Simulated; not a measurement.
Species: Np+. Configuration: [Rn] 5f4 6d1 7s1. All-electron calculation, scalar-relativistic Kohn-Sham, BLYP, spin-polarised, spherical densities, finite nucleus; open shells are filled with parallel spins first (spin-orbit coupling, left out, can overturn this in heavy ions); Fermi nuclear charge, rms radius 5.7436 fm. Program: a radial shooting solver on a logarithmic mesh with Libxc functionals.

Unscreened Slater integrals over Kohn-Sham orbitals (cm^-1). They are taken over the spin-up orbitals.

\begin{tabular}{lr}
integral & value \\ \hline
F0(6d,6d) & 68799 \\
F2(6d,6d) & 35954 \\
F4(6d,6d) & 23707 \\
F0(6d,7s) & 59386 \\
G2(6d,7s) & 23480 \\
F0(6d,5f) & 85126 \\
F2(6d,5f) & 28378 \\
F4(6d,5f) & 15302 \\
G1(6d,5f) & 18368 \\
G3(6d,5f) & 13185 \\
G5(6d,5f) & 9771.7 \\
F0(6d,6p) & 82057 \\
F2(6d,6p) & 37086 \\
G1(6d,6p) & 38905 \\
G3(6d,6p) & 24284 \\
F0(7s,7s) & 54187 \\
F0(7s,5f) & 67677 \\
G3(7s,5f) & 4933.8 \\
F0(7s,6p) & 65917 \\
G1(7s,6p) & 6824.6 \\
F0(5f,5f) & 144840 \\
F2(5f,5f) & 70772 \\
F4(5f,5f) & 45720 \\
F6(5f,5f) & 33380 \\
F0(5f,6p) & 122350 \\
F2(5f,6p) & 56109 \\
G2(5f,6p) & 40087 \\
G4(5f,6p) & 29051 \\
F0(6p,6p) & 111390 \\
F2(6p,6p) & 60771 \\
\end{tabular}

Derived for the open shells (J is the average intra-shell exchange parameter used in DFT+U). 5f: F4/F2 = 0.646, F6/F2 = 0.472, J = (286 F2 + 195 F4 + 250 F6)/6435 = 5828 cm^-1. 6d: Racah B = F2/49 - 5 F4/441 = 465.0 cm^-1, C = 35 F4/441 = 1882 cm^-1, C/B = 4.05, F4/F2 = 0.659, J = (F2 + F4)/14 = 4261 cm^-1.

Cost: the run behind this took 0.52 s of wall time on one thread (processor not recorded).
